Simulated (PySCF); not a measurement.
**Two-component Hartree-Fock for Cf(97+) (californium, charge +97)**

Start: 1s1; 1s1/2 filled at m_j = +1/2. Calculated with PySCF 2.14 in an even-tempered Gaussian basis (14 s from 430 bohr⁻², ratio 2.4; 12 p from 570 bohr⁻², ratio 2.4; 3 d from 1700 bohr⁻², ratio 2.6; 3 f from 2600 bohr⁻², ratio 2.6): generalised Hartree-Fock with the X2C-1e Hamiltonian and a Gaussian nucleus; one run each with spin-orbit coupling (SO) switched off, then screened by Boettger's factors, then bare.

```csv
spinor shell,electrons,"ε, spin-free (eV)","ε, screened SO (eV)","ε, bare SO (eV)",weight of nominal j (screened SO),"rms radius, screened SO (bohr)"
1s1/2,1,-153460.0,-153460.0,-153460.0,1.000,0.0136
```

```
   quantity    spin-free  screened SO      bare SO
E (hartree)  -5639.54960  -5639.54960  -5639.54960
        M_J          1/2          1/2          1/2
       ⟨J²⟩        0.750        0.750        0.750
       ⟨L²⟩        0.000        0.000        0.000
       ⟨S²⟩        0.750        0.750        0.750
```

Breit and QED terms are absent; they matter most for the inner s and p1/2 levels.

Densities and radii are taken from the X2C orbitals without a picture-change correction, which distorts them close to the nucleus.

Without spin-orbit coupling the j labels of p, d and f shells carry no meaning; the spin-free column gives the mean over the occupied spinors of each nl shell.
